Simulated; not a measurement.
Effect of the nuclear size on neutral curium, [Rn] 5f7 6d1 7s2. Calculated with a radial shooting solver on a logarithmic mesh with Libxc functionals: Dirac Kohn-Sham, relativistic LDA (MacDonald-Vosko exchange, VWN5 correlation), spin-unpolarised, spherical densities, finite nucleus; open shells are shared between the two j in proportion to 2j + 1; Fermi nuclear charge, rms radius 5.8153 fm. The rms radius is varied about that value; shifts are against it.

rms radius (fm)  total energy shift (eV)  density at nucleus (e/bohr^3)  1s1/2 shift (meV)  2s1/2 shift (meV)  6s1/2 shift (meV)  6p1/2 shift (meV)  7s1/2 shift (meV)  6d5/2 shift (meV)  7p1/2 (empty) shift (meV)
4.8732                              -159                      9.504e+06             -60400             -10600              -34.7              0.621              -2.31               2.02                      0.888
5.6176                             -34.3                      8.696e+06             -13000              -2290              -7.46              0.132             -0.497              0.434                      0.191
5.8153                                 0                       8.51e+06              0.000              0.000              0.000              0.000              0.000              0.000                      0.000
6.234                               74.0                      8.147e+06              28100               4940               16.1             -0.281               1.07             -0.938                     -0.413
7.24                                 259                      7.416e+06              98500              17300               56.4             -0.966               3.76              -3.29                      -1.44

Slopes of the eigenvalues against <r^2> in GHz/fm^2, as finite differences over the two radii next to the reference (eigenvalue slopes, not the field-shift constants of lines): 1s1/2 1360000, 2s1/2 239000, 6s1/2 780, 6p1/2 -13.7, 7s1/2 51.9, 6d5/2 -45.4, 7p1/2 (empty) -20.0.

Timing: 5 timed runs behind this needed 0.26 to 0.27 s of wall time each (median 0.26 s), on one thread (processor not recorded).
